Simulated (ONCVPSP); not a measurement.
# Which change was made? (Pa, ONCV)

ONCVPSP 4.0.1 input, shortened (lines: element, Z, core and valence counts, functional; n l f; lmax; l rc ep ncon nbas qcut; lloc lpopt rc5 dvloc0; l nproj debl; icmod fcfact rcfact), PBE, scalar-relativistic:

```
  Pa 91.00   13    5        4      upf
    1    0    2.00
    2    0    2.00
    2    1    6.00
    3    0    2.00
    3    1    6.00
    3    2   10.00
    4    0    2.00
    4    1    6.00
    4    2   10.00
    4    3   14.00
    5    0    2.00
    5    1    6.00
    5    2   10.00
    5    3    2.00
    6    0    2.00
    6    1    6.00
    6    2    1.00
    7    0    2.00
    3
    0    2.20    0.00    4    8    5.70
    1    2.60    0.00    4    7    5.60
    2    4.00    0.00    5    9    4.10
    3    2.10    0.00    3    8    9.10
    3    5    2.10    0.00
    0    2    3.80
    1    3    0.50
    2    2    2.70
    3    0    1.80
    1    0.25    0.00
```

In the p channel the program set the typed energies aside and used -0.823, 0.250, 0.750 Ha.

Cutoffs, loose and tight: the cutoffs (Ha) at which the residual kinetic energy of the hardest occupied pseudo-wave falls to 1 and 0.1 mHa per electron. They do not see the model core or the augmentation charge, which bear on the density cutoff. Test errors are all-electron minus pseudo excitation energies from the reference, over the configurations 5f2 6s2 6p6 6d1 7s1; 5f2 6s2 6p6 6d1 7s0; 5f2 6s2 6p6 6d0 7s0; 5f2 6s2 6p6 6d1 7s0 7p2; variants that change the core or the reference have their own tests. The largest error is taken over the tests solved by every variant that gives reliable tests at all, those not shown here included: 5f2 6s2 6p6 6d1 7s0; 5f2 6s2 6p6 6d1 7s0 7p2; 5f2 6s2 6p6 6d1 7s1.

The base gives: outcome: generated, projector energies reset by the program; cutoff, loose: 29 Ha; cutoff, tight: 33 Ha; bound ghosts: s; GHOST(+) flags above zero: p, d; largest test error (meV): -11.

(1) After one change the result is: outcome: generated, projector energies reset by the program; cutoff, loose: 29 Ha; cutoff, tight: 33 Ha; bound ghosts: s, d; GHOST(+) flags above zero: p; largest test error (meV): -15. Which change was it?
A. reference 5f2 6s2 6p6 6d1 7s1.75 7p0.25; wave 6p: rc 2.60 bohr, ncon 4, nbas 7, qcut 5.6 1/bohr, 3 projectors, debl 0.5 Ha becomes 6p+7p: rc 2.60 bohr, ncon 4, nbas 7, qcut 5.6 1/bohr, 3 projectors, debl 0.5 Ha
B. p: rc 2
C. d: qcut 3

Answers

(1) C. The others give: p: rc 2 → outcome: failed: test_data: rc < rc(lloc) for l = 1. Not allowed. | reference 5f2 6s2 6p6 6d1 7s1.75 7p0.25; wave 6p: rc 2.60 bohr, ncon 4, nbas 7, qcut 5.6 1/bohr, 3 projectors, debl 0.5 Ha becomes 6p+7p: rc 2.60 bohr, ncon 4, nbas 7, qcut 5.6 1/bohr, 3 projectors, debl 0.5 Ha → outcome: generated; cutoff, loose: 29 Ha; cutoff, tight: 33 Ha; bound ghosts: s; GHOST(+) flags above zero: p, d; largest test error (meV): -54.
